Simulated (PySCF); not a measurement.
**¹⁹F chemical shifts**

Calculated, not measured (PySCF): PBE0/pcSseg-1 with gauge-including orbitals, structure optimised with GFN2-xTB. One conformer, one averaged value for each set of equivalent atoms, relativity neglected, no solvent.

Shieldings were converted by a linear fit to measured shifts: ¹⁹F (scatter 6.0 ppm rms, 7.0 ppm with the 5 outliers that the fit left out vs CFCl3, solution or neat liquid, with a term for F on sp3 carbon). A few per cent of atoms miss by over 2 rms, more outside the fitted compound classes.

**Question.** Give the ¹⁹F shifts of `Cc1ccc(N)c(F)c1`, `C=CC(=C)[C@@](C)(F)C#N`, `C#CC[P@@](=O)(O)C(F)(F)F`, `CC#C[P@](=O)(O)C(F)(F)F`.

**Answer.** 
```tsv
compound	environment	δ (ppm)
Cc1ccc(N)c(F)c1	aryl fluorine	-146.7
C=CC(=C)[C@@](C)(F)C#N	fluorine on an sp3 carbon	-152.1
C#CC[P@@](=O)(O)C(F)(F)F	fluorine of a CF3 group (×3)	-70.5
CC#C[P@](=O)(O)C(F)(F)F	fluorine of a CF3 group (×3)	-75.5
```

**Question.** Order these by ¹⁹F shift, lowest first.
A. FC(F)(F)C(Cl)(Cl)Cl
B. Cc1ccc(N)c(F)c1
C. Cc1cc(N)cc(F)c1
D. C=C[C@H](C)C(=O)F
E. C[Si@@H]1[SiH2]CC[C@@H]1C(F)(F)F

**Answer.** B (-146.7 ppm, aryl fluorine), C (-114.7 ppm, aryl fluorine), A (-76.7 ppm, fluorine of a CF3 group), E (-61.6 ppm, fluorine of a CF3 group), D (17.5 ppm, fluorine bonded to C).

Run times: 9 timed runs behind this (PBE0/pcSseg-1 NMR shielding; inputs of 8 to 21 atoms) took 23 s to 2.3 min of wall time each (median 28 s), on one thread of various AMD EPYC, Arm Neoverse and Intel Xeon processors (where recorded). Some hosts were shared with other jobs, which can slow a run.
